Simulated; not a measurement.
Consider the ligand exchange at a B–N bond: `BN(CC)C(C)(C)C` + `NCS` → `BNCS` + `CCNC(C)(C)C`.

Program: an electronic-structure code. Geometries: PBE0-D4/def2-TZVP. ΔE: electronic, gas phase. CBS: MP2 limit from def2 TZ/QZ plus the TZ coupled-cluster correction, frozen cores. Functionals use def2-TZVPP. B3LYP here is the variant with VWN-RPA as its local correlation; programs differ in this. HSE06 is defined as in plane-wave codes. Each species was taken in one conformer, which may not be the lowest.

```tsv
level	ΔE (kcal/mol)	difference from CCSD(T)/CBS
LDA (SPW92)	-1.3	-0.3
PBE-D4	-2.2	-1.2
revPBE-D4	-1.6	-0.6
BLYP-D4	-2.4	-1.4
r2SCAN-D4	-2.3	-1.3
PBE0-D4	-2.3	-1.3
B3LYP-D4	-2.6	-1.6
r2SCAN0-D4	-2.4	-1.4
HSE06-D4	-2.4	-1.4
BHLYP-D4	-2.9	-1.9
CAM-B3LYP-D4	-2.8	-1.8
ωB97X-V	-2.2	-1.2
ωB97M-V	-1.9	-0.9
B2PLYP	-3.0	-2.0
PBE-QIDH	-2.0	-1.0
PBE	-3.4	-2.4
revPBE	-4.5	-3.5
BLYP	-4.7	-3.7
r2SCAN	-2.7	-1.7
PBE0	-3.3	-2.3
r2SCANh	-2.8	-1.8
r2SCAN0	-2.8	-1.8
BHLYP	-4.3	-3.3
CAM-B3LYP	-3.8	-2.8
LC-ωPBE	-3.0	-2.0
RPA@PBE/def2-TZVPP	-1.0	0.0
MP2/def2-SVP	-2.3	-1.3
CCSD/def2-SVP	-3.1	-2.1
CCSD(T)/def2-SVP	-2.5	-1.5
HF/def2-TZVPP	-5.8	-4.8
MP2/def2-TZVPP	-0.7	0.3
SCS-MP2/def2-TZVPP	-1.4	-0.4
CCSD/def2-TZVPP	-1.8	-0.8
CCSD(T)/def2-TZVPP	-1.2	-0.2
HF/def2-QZVPP	-5.7	-4.7
MP2/def2-QZVPP	-0.6	0.4
SCS-MP2/def2-QZVPP	-1.3	-0.3
HF/CBS(def2)	-5.6	-4.6
MP2/CBS(def2)	-0.5	0.5
CCSD/CBS(def2)	-1.6	-0.6
CCSD(T)/CBS	-1.0	0
```

Largest T1 diagnostic among the species: 0.013.

The D4 term adds +1.8 kcal/mol with B3LYP and +1.0 kcal/mol with PBE0; it sums over pairs of atoms, weighted by their polarisabilities, and B3LYP, whose exchange is more repulsive, gets the larger term. Leaving LDA and LC-ωPBE aside and taking each functional with its dispersion term where it has one, the values spread over 1.3 kcal/mol, from B2PLYP to revPBE-D4. LDA lies +2.1 kcal/mol from PBE without D4.

CCSD(T)/CBS has its own doubt, a few kJ/mol and more with outer-core shells, so smaller differences from it don't rank the levels.

Wall times of runs on species here (8 to 24 atoms): BLYP-D4/def2-TZVPP single point (4 runs), 1.4 to 3.4 s each on 2 to 4 threads, plus one NVIDIA H100 GPU for 2 of the runs; CCSD(T)/def2-SVP single point (4 runs), 1.1 to 5 s each on 2 to 4 threads, plus one NVIDIA H100 GPU for 2 of the runs; wB97X-V/def2-TZVPP single point (4 runs), 4.5 to 10 s each on 2 to 4 threads, plus one NVIDIA H100 GPU for 2 of the runs; PBE0-D4/def2-TZVP vibrational analysis (2 runs), 53 s to 2.9 min each on 2 threads. They ran on various AMD EPYC, Arm Neoverse and Intel Xeon processors (where recorded). Some hosts and some GPUs were shared, and the program was a development build.
